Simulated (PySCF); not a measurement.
C$_{5}$H$_{10}$NO (SMILES C[NH+]1CCCC1=O), charge +1, singlet, at a GFN2-xTB geometry. Base run: PySCF with B3LYP/STO-3G.

Geometry (Å):
```xyz
17

C      2.0165    -0.1682     0.4894
N      0.6979     0.4252     0.2244
C     -0.2346     0.4885     1.3694
C     -1.6122     0.5981     0.7209
C     -1.5072    -0.3328    -0.4877
C     -0.0877    -0.3413    -0.8989
O      0.5091    -0.7806    -1.8053
H      2.5670    -0.2660    -0.4461
H      2.5832     0.4555     1.1776
H      1.8896    -1.1585     0.9237
H      0.8407     1.3707    -0.1505
H     -0.0019     1.3251     2.0273
H     -0.1447    -0.4423     1.9338
H     -2.4030     0.3022     1.4050
H     -1.8097     1.6218     0.4012
H     -2.1434    -0.0440    -1.3261
H     -1.7852    -1.3612    -0.2336
```
Charge +1, spin multiplicity 1.
All else is at PySCF's defaults.
Base energy -322.21681 Eh.

The base run was repeated with changes; each row names its change, and settings that it needs were set with it.

```
change                                                                            ΔE vs base (mEh)  SCF cycles        outcome
--------------------------------------------------------------------------------  ----------------  ----------  -------------
base                                                                                         0.000          10      converged
conv_tol = 1e-11                                                                             0.000          11      converged
level_shift = 0.3 (with mf.max_cycle = 100)                                                  0.000          14      converged
conv_tol = 1e-7                                                                              0.000           9      converged
diis = off; damp = 0.3 (with mf.diis_start_cycle = 200; with mf.max_cycle = 150)                 -         150  not converged
level_shift = 0.1 (with mf.max_cycle = 100)                                                  0.000          10      converged
conv_tol = 1e-12                                                                             0.000          13      converged
diis_space = 12                                                                              0.000          10      converged
init_guess = mod_huckel                                                                      0.000          15      converged
DIIS = EDIIS                                                                                     -          50  not converged
solver = newton                                                                              0.000           -      converged
conv_tol_grad = 1e-3                                                                         0.000          10      converged
init_guess = atom                                                                            0.000           9      converged
```
